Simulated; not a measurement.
Numerical settings for neutral protactinium, [Rn] 5f2 6d1 7s2. Calculated with a radial shooting solver on a logarithmic mesh with Libxc functionals: scalar-relativistic Kohn-Sham, PBE, spin-polarised, spherical densities, point nucleus; open shells are filled with parallel spins first (spin-orbit coupling, left out, can overturn this in heavy ions). The defaults (mesh step 0.008 in ln r, mesh end at 40 bohr or more with all orbitals vanishing there, Anderson mixing 0.5 over 9 steps, residual threshold near 1e-9 with the energy settled to 1e-9 hartree or 1e-11 of itself, here a cap of 87 iterations) give E = -27205.942 hartree and 6d at -2.683 eV in 15 iterations. Run on one thread of a shared host, so times are rough (Arm Neoverse V1): 0.41 s of CPU time, 0.41 s wall, 15 iterations on 2728 mesh points. Changes against that run (0 stands for a change within the tolerance of the run):

| setting | iterations | converged | E (mhartree) | e(6d) (meV) | CPU (s) |
|---|---|---|---|---|---|
| mesh step in ln r 0.003 | 15 | yes | 0 | 0 | 1 |
| mesh step in ln r 0.05 | 15 | yes | +0.571 | -0.0144 | 0.09 |
| mesh step in ln r 0.012 | 15 | yes | 0 | 0 | 0.28 |
| mesh end (bohr) 2 | 13 | level above zero | +3.62e+04 | +1.42e+05 | 0.31 |
| mesh end (bohr) 3 | 13 | level above zero | +5.63e+03 | +3.37e+04 | 0.31 |
| residual threshold 1e-16 | 87 | no | 0 | 0 | 0.98 |
| residual threshold 0.001 | 10 | yes | 0 | -0.0163 | 0.32 |
| mixing 0.05 | 29 | yes | 0 | 0 | 0.76 |
| linear mixing, mixing 1 | 87 | no | +4.46e+05 | -9.51e+05 | 7.2 |
| linear mixing, mixing 0.8 | 87 | no | +1.44e+03 | -1.98e+04 | 3.5 |
| mixing history 20 | 18 | yes | 0 | 0 | 0.48 |
| iteration cap 2 | 2 | no | -617 | -1.66e+03 | 0.09 |

Settled on a wrong energy, with an occupied level pushed above zero by the early mesh end: mesh end (bohr) 2 (+36.2 hartree); mesh end (bohr) 3 (+5.63 hartree). Apart from these: no run marked as converged misses the energy by more than 1 mhartree. A mesh that ends early acts as a hard wall.
